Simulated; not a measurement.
The magnesium ion Mg3+, 9 electrons, occupied as [He] 2s2 2p5.

Method: non-relativistic Kohn-Sham, r2SCAN, spin-polarised, spherical densities, point nucleus; open shells are filled with parallel spins first; meta-GGA in the generalised Kohn-Sham scheme; computed with a radial shooting solver on a logarithmic mesh with Libxc functionals.

Energy parts (hartree):
| part | energy |
|---|---|
| total | -196.22518 |
| kinetic | 195.93783 |
| electron-nucleus | -453.84405 |
| Hartree | 76.76104 |
| exchange-correlation | -15.08000 |

Orbitals (lengths in bohr, moments of r in powers of bohr; <r^-3> diverges for s and p1/2; r(max) is where P^2 peaks):
\begin{tabular}{lrrrrr}
orbital & occ. & eigenvalue (hartree) & r(max) & <r^-3> & <r> \\ \hline
1s up & 1 & -48.67924 & 0.08542 & - & 0.1309 \\
1s down & 1 & -48.61715 & 0.08538 & - & 0.1307 \\
2s up & 1 & -4.89370 & 0.5369 & - & 0.6687 \\
2s down & 1 & -4.77303 & 0.5397 & - & 0.6741 \\
2p up & 3 & -3.64427 & 0.4641 & 28.50 & 0.6367 \\
2p down & 2 & -3.50676 & 0.4687 & 27.86 & 0.6459 \\
\end{tabular}

The highest occupied level is 2p down at -95.424 eV. The density falls to 0.001 e/bohr^3 at r = 2.02 bohr.

Cost: the run behind this took 0.06 s of wall time on one thread (processor not recorded).
